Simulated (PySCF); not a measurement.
CH6InNO2. Atoms are numbered in the order given.

```xyz
11

In    -0.0314     0.1500     0.2754
O     -1.5147    -1.0998     0.8068
H     -1.9672    -0.7962     1.6064
O      0.7888    -0.2233    -1.5148
C      0.4361    -1.3275    -2.3090
H     -0.6563    -1.4349    -2.4602
H      0.8940    -1.2057    -3.3083
H      0.8035    -2.2895    -1.8978
N      0.5247     1.8548     1.2619
H      1.4473     2.1824     0.9728
H      0.5357     1.7583     2.2776
```
Charge 0, spin multiplicity 1.

Geometry optimised at B3LYP-D3(BJ)/def2-SVP. The structure was generated by enumeration; whether it is a known compound was not checked. The def2 effective core potentials stand for the cores of In; spin–orbit coupling is left out. Other conformers were not sampled.

Vertical ionisation energy (IE) and electron affinity (EA) in eV. Rows of orbital energies are one-electron estimates. Where ΔSCF, EOM or ADC give a negative EA the extra electron is unbound and the value depends on the basis.

| level | IE | EA |
|---|---|---|
| −ε(HOMO), −ε(LUMO), ωB97X/def2-TZVP (PySCF) | 9.80 | -0.29 |
| −ε(HOMO), −ε(LUMO), PBE/def2-TZVP (PySCF) | ? | ? |

Task: Complete the blanks. (The exact figures need the calculation; the answer reports its results.)

Result: 
- −ε(HOMO), −ε(LUMO), PBE/def2-TZVP (PySCF), IE: 5.83
- −ε(HOMO), −ε(LUMO), PBE/def2-TZVP (PySCF), EA: 2.53
